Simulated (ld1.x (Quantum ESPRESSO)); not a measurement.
## osmium (Os): TM pseudisation with PBEsol, scalar-relativistic reference atom.

ld1.x (Quantum ESPRESSO) 7.5 was run on this input:

```
&input
   title='Os', zed=76., rel=1, dft='PBESOL', iswitch=3,
   config='[Xe] 4f14 5d6 6s1.5 6p0.5',
   nld=3, rlderiv=2.55, eminld=-9.0, emaxld=5.0, deld=0.04
 /
 &inputp
   pseudotype=2, tm=.true., lloc=1,
   nlcc=.true., new_core_ps=.true., rcore=1.25,
   file_pseudopw='Os.UPF', file_wfcaegen='ae.wfc', file_wfcncgen='nc.wfc', file_beta='beta', file_chi='chi'
 /
3
5S  1  0   2.00   0.00  1.20  1.20  0.0
5D  3  2   6.00   0.00  2.35  2.35  0.0
5P  2  1   6.00   0.00  1.35  1.35  0.0
 &test
   configts(1)='5s2 5p6 5d6 6s1.5 6p0.5'
 /
```

Command:

```bash
ld1.x < Os.in > Os.out
```

Resulting log (shortened: banner, matrices, multipoles, cross overlaps and the repeated all-electron block are left out):

```
Program LD1 v.7.5
     --------------------------- All-electron run ----------------------------

     Os
     scalar relativistic calculation

     atomic number is 76.00
     dft =PBESOL   lsd =0 sic =0 latt =0  beta=0.20 tr2=1.0E-14
     Exchange-correlation= PBESOL
                           (   1   4  10   8   0   0   0)
     mesh =1275 r(mesh) =  98.91557 a.u. xmin = -7.00 dx = 0.01250
     1 Ry =  13.60569312 eV, c = 137.03599908

     n l     nl                  e(Ry)          e(Ha)          e(eV)
     1 0     1S 1( 2.00)     -5428.2448     -2714.1224    -73855.0327
     2 0     2S 1( 2.00)      -945.4535      -472.7267    -12863.5498
     2 1     2P 1( 6.00)      -823.2777      -411.6389    -11201.2644
     3 0     3S 1( 2.00)      -220.0578      -110.0289     -2994.0384
     3 1     3P 1( 6.00)      -184.1924       -92.0962     -2506.0651
     4 0     4S 1( 2.00)       -46.4693       -23.2346      -632.2465
     4 1     4P 1( 6.00)       -34.7064       -17.3532      -472.2047
     3 2     3D 1(10.00)      -144.1335       -72.0667     -1961.0359
     5 0     5S 1( 2.00)        -6.8011        -3.4005       -92.5333
     5 1     5P 1( 6.00)        -3.8073        -1.9037       -51.8010
     4 2     4D 1(10.00)       -20.1113       -10.0557      -273.6286
     4 3     4F 1(14.00)        -3.8918        -1.9459       -52.9513
     5 2     5D 1( 6.00)        -0.5256        -0.2628        -7.1518
     6 0     6S 1( 1.50)        -0.5022        -0.2511        -6.8327
     6 1     6P 1( 0.50)        -0.1255        -0.0627        -1.7072

     final scf error:  4.3E-15 reached in  29 iterations

     Etot =  -34497.636313 Ry,  -17248.818156 Ha, -469364.253138 eV

     Ekin =   38242.442996 Ry,   19121.221498 Ha,  520314.943678 eV
     Encl =  -85511.852380 Ry,  -42755.926190 Ha,-1163448.021858 eV
     Eh   =   13438.124793 Ry,    6719.062397 Ha,  182835.002083 eV
     Exc  =    -666.351722 Ry,    -333.175861 Ha,   -9066.177041 eV

     normalization and overlap integrals

     s(1S/1S) =  1.000000  <r> =   0.0177  <r2> =    0.0004  r(max) =   0.0110
     s(2S/2S) =  1.000000  <r> =   0.0749  <r2> =    0.0066  r(max) =   0.0636
     s(2P/2P) =  1.000000  <r> =   0.0673  <r2> =    0.0055  r(max) =   0.0520
     s(3S/3S) =  1.000000  <r> =   0.1939  <r2> =    0.0430  r(max) =   0.1794
     s(3P/3P) =  1.000000  <r> =   0.1946  <r2> =    0.0439  r(max) =   0.1772
     s(4S/4S) =  1.000000  <r> =   0.4319  <r2> =    0.2106  r(max) =   0.4042
     s(4P/4P) =  1.000000  <r> =   0.4595  <r2> =    0.2401  r(max) =   0.4250
     s(3D/3D) =  1.000000  <r> =   0.1762  <r2> =    0.0364  r(max) =   0.1450
     s(5S/5S) =  1.000000  <r> =   1.0056  <r2> =    1.1356  r(max) =   0.9110
     s(5P/5P) =  1.000000  <r> =   1.1692  <r2> =    1.5490  r(max) =   1.0323
     s(4D/4D) =  1.000000  <r> =   0.4891  <r2> =    0.2769  r(max) =   0.4357
     s(4F/4F) =  1.000000  <r> =   0.5566  <r2> =    0.3823  r(max) =   0.4042
     s(5D/5D) =  1.000000  <r> =   1.7995  <r2> =    3.9041  r(max) =   1.3590
     s(6S/6S) =  1.000000  <r> =   2.9312  <r2> =    9.8189  r(max) =   2.4455
     s(6P/6P) =  1.000000  <r> =   4.5008  <r2> =   24.0100  r(max) =   3.4704

     ------------------------ End of All-electron run ------------------------

     --------------------- Generating NC pseudopotential ---------------------

      Generating local pot.: lloc=1, matching radius rcloc =   1.3500

      Computing core charge for nlcc:

       r > 1.26 : true rho core
      Core charge pseudized with two Bessel functions
      Integrated core pseudo-charge :   8.66

      Wfc   5S  rcut= 1.214  Using Troullier-Martins method

      Wfc   5D  rcut= 2.326  Using Troullier-Martins method

     ------------------- End of pseudopotential generation -------------------

     Computing logarithmic derivative in   2.55496
     Computing logarithmic derivative in   2.55496
     Computing the partial wave expansion
     R is outside the sphere for l=    0 j= 0.00
       no projector for channel:   1
     R is outside the sphere for l=    2 j= 0.00

     ---------------------- Testing the pseudopotential ----------------------

     Os
     scalar relativistic calculation

     atomic number is 76.00   valence charge is 16.00
     dft =PBESOL   lsd =0 sic =0 latt =0  beta=0.20 tr2=1.0E-14
     mesh =1275 r(mesh) =  98.91557 xmin = -7.00 dx = 0.01250

     n l     nl             e AE (Ry)        e PS (Ry)    De AE-PS (Ry)
     1 0     5S   1( 2.00)       -6.80107       -6.80113        0.00006
     2 1     5P   1( 6.00)       -3.80731       -3.80735        0.00004
     3 2     5D   1( 6.00)       -0.52564       -0.52565        0.00000
     2 0     6S   1( 1.50)       -0.50219       -0.57142        0.06923  !
     3 1     6P   1( 0.50)       -0.12548       -0.12776        0.00228

     eps = 1.3E-15  iter = 20

     Etot =  -34497.636313 Ry,  -17248.818156 Ha, -469364.253138 eV
     Etotps =  -197.865449 Ry,     -98.932724 Ha,   -2692.096577 eV

     Ekin =      56.248901 Ry,      28.124451 Ha,     765.305286 eV
     Encl =    -366.906588 Ry,    -183.453294 Ha,   -4992.018438 eV
     Ehrt =     148.646054 Ry,      74.323027 Ha,    2022.432600 eV
     Ecxc =     -35.561987 Ry,     -17.780993 Ha,    -483.845479 eV
     (Ecc =     -12.697927 Ry,      -6.348964 Ha,    -172.764098 eV)
     Epseu=      -0.291830 Ry,      -0.145915 Ha,      -3.970545 eV

     ---------------------- End of pseudopotential test ----------------------
```

The potential misses its own reference levels by up to 0.9 eV. ld1.x takes every shell without a wave as core, so the model core holds the 6p, 6s electrons as well and exchange and correlation see them twice. This cancels in the reference configuration, but the file is broken for other ones, and its errors say nothing about a proper core correction.

Generation and configuration tests took about 2.5 s on one core of a shared server CPU.
